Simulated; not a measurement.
The first iterations of a band of CH3FSSn (7 atoms, charge 0, multiplicity 1).

Theory: RKS PBE/def2-SVP.

```
movable images  : 7
climbing image  : yes
spring          : 5.0 eV/Å²
optimiser       : quadratic models (default)
start path      : through a guess of the saddle point
force threshold : 0.03 eV/Å
iteration limit : 43
end points      : relaxed
```

First end point:

```xyz
7
Properties=species:S:1:pos:R:3
C -0.822 -0.057 0.399
S -0.213 -1.294 -0.815
Sn 2.033 -0.428 -1.378
F 1.920 1.162 -0.171
H -0.057 0.727 0.567
H -1.751 0.398 0.004
H -1.049 -0.577 1.349
```

Last end point:

```xyz
7
Properties=species:S:1:pos:R:3
C -1.093 -0.090 0.517
S 0.099 -0.845 -0.664
Sn 1.944 0.787 -0.449
F 3.169 -0.093 -1.734
H -0.708 0.840 0.987
H -2.030 0.152 -0.021
H -1.319 -0.819 1.319
```

| iteration | highest image above the first end (eV) | largest band force component (eV/Å) |
| --- | --- | --- |
| 1 | 21.994 | 77.568 |
| 2 | 11.525 | 42.931 |
| 3 | 4.927 | 18.491 |
| 4 | 1.980 | 9.489 |
| 5 | 0.809 | 3.928 |
| 6 | 0.515 | 1.719 |

Problem. Does the band converge within its limit, and where does its top end?

Solution. It converged. It ended after 20 iterations with the highest image 0.513 eV above the first end. A vibrational analysis at the climbing image gives one clearly imaginary mode, 94i cm⁻¹: a first-order saddle point.

Time of the run: 6.4 min on 1 thread of Intel(R) Xeon(R) Platinum 8259CL CPU @ 2.50GHz (Skylake/Cascade Lake) (shared host), peak memory 0.15 GiB.
